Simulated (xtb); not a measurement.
Br4Ti, singlet, from a rough starting geometry (GFN-xTB shapes and energies of metal compounds can be far from the true ones).

Here is a job for xtb.
```
$ xtb mol.xyz --gfn 2 --opt vtight --json

# file mol.xyz
5

Ti     0.00245442    -0.03133338     0.00241773
Br     1.78220439    -0.50954329    -1.35862768
Br     0.71592659     0.35759113     2.19865103
Br    -1.03782432     1.97255135    -0.83263275
Br    -1.57619325    -1.76008646    -0.09499803
```

Task: What does this run give for the HOMO-LUMO gap, total energy at the end of the optimisation, dipole moment?

Result: 
The HOMO-LUMO gap is 2.12 eV and the total energy at the end of the optimisation is -18.1942 Eh. The dipole moment is 0.00 D.
